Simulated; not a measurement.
Basis-set series for C$_{2}$H$_{9}$AlGe, SMILES `[CH3][Al]([CH3])[GeH3]`. The species carries charge 0 and has multiplicity 1. The geometry is a stationary point of PBE0-D4/def2-TZVP.

```
functional       basis  functions  energy (Eh)  HOMO (eV)  LUMO (eV)
   PBE0-D4    def2-SVP        123  -2400.19778      -7.10      -1.31
   PBE0-D4  def2-TZVPP        278  -2400.63485      -7.12      -1.33
   ωB97M-V    def2-SVP        123  -2400.46483      -9.10       0.37
   ωB97M-V  def2-TZVPP        278  -2400.90814      -9.14       0.28
```

Q: Give the rows for def2-QZVPP. (Estimate.)

A: Computed: 
```csv
functional,basis,functions,energy (Eh),HOMO (eV),LUMO (eV)
PBE0-D4,def2-QZVPP,543,-2400.69230,-7.13,-1.35
ωB97M-V,def2-QZVPP,543,-2400.96428,-9.15,0.16
```

Positive LUMOs are unbound and depend on the basis. Scalar relativity is left out up to krypton.

Wall-clock time of a run on this molecule: PBE0-D4/def2-TZVP vibrational analysis, 2.4 min. It ran on one NVIDIA H100 GPU, with 2 threads of AMD EPYC 7R13. Shared host and GPU; development build.
